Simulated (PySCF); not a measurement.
Someone meant to run R2SCAN/STO-3G (PySCF) on C7H15S, doublet, geometry from GFN2-xTB.

The PySCF input:
```python
from pyscf import gto, scf, dft

mol = gto.Mole()
mol.atom = '''
    C     2.53931107    1.23454430   -0.36407275
    C     1.58833213    0.14022730   -0.03151812
    C     1.99857434   -1.26684443   -0.29454751
    S     0.19736028    0.53680713    0.88264592
    C    -1.31331415   -0.14833590   -0.04348136
    C    -1.19778917    0.26936125   -1.49895296
    C    -1.40670294   -1.65735711    0.10896702
    C    -2.49076052    0.53498104    0.63736467
    H     2.11068103    2.20261739   -0.11921912
    H     2.78066924    1.21537122   -1.43071290
    H     3.48301943    1.12487421    0.17881211
    H     3.08135614   -1.36291779   -0.19711890
    H     1.74079591   -1.58560538   -1.31077506
    H     1.52427942   -1.95145380    0.40525969
    H    -2.06983731   -0.07389127   -2.05410738
    H    -1.13801334    1.35256992   -1.58042535
    H    -0.30718246   -0.15828216   -1.95442703
    H    -1.32576456   -1.94058082    1.15635471
    H    -2.36901801   -2.00439566   -0.26661464
    H    -0.62387297   -2.15932212   -0.45245735
    H    -3.42372128    0.23445199    0.16315982
    H    -2.53043025    0.26199482    1.68942820
    H    -2.39662999    1.61619635    0.56795422
'''
mol.basis = 'st-3g'
mol.spin = 1
mol.verbose = 5
mol.build()

mf = dft.UKS(mol)
mf.xc = 'r2scan'
mf.kernel()
```

It wrote (shortened):

```
Traceback (most recent call last):
  File "site-packages/pyscf/gto/basis/__init__.py", line 695, in load
  File "site-packages/basis_set_exchange/api.py", line 213, in get_basis
  File "site-packages/basis_set_exchange/api.py", line 84, in _get_basis_metadata
KeyError: 'Basis set st-3g does not exist'

During handling of the above exception, another exception occurred:

Traceback (most recent call last):
  File "input.py", line 32, in <module>
  File "site-packages/pyscf/gto/mole.py", line 2563, in build
  File "site-packages/pyscf/gto/mole.py", line 458, in format_basis
  File "site-packages/pyscf/gto/mole.py", line 493, in converter
  File "site-packages/pyscf/gto/mole.py", line 486, in load
  File "site-packages/pyscf/gto/basis/__init__.py", line 698, in load
pyscf.lib.exceptions.BasisNotFoundError: st-3g
```

What went wrong, and how is it mended?

The basis name is misspelt as st-3g. The program stops before any SCF cycle: `pyscf.lib.exceptions.BasisNotFoundError: st-3g`. Mend: type STO-3G.
```diff
 '''
-mol.basis = 'st-3g'
+mol.basis = 'sto-3g'
 mol.spin = 1
```
The mended run converges to -666.06458 Eh.
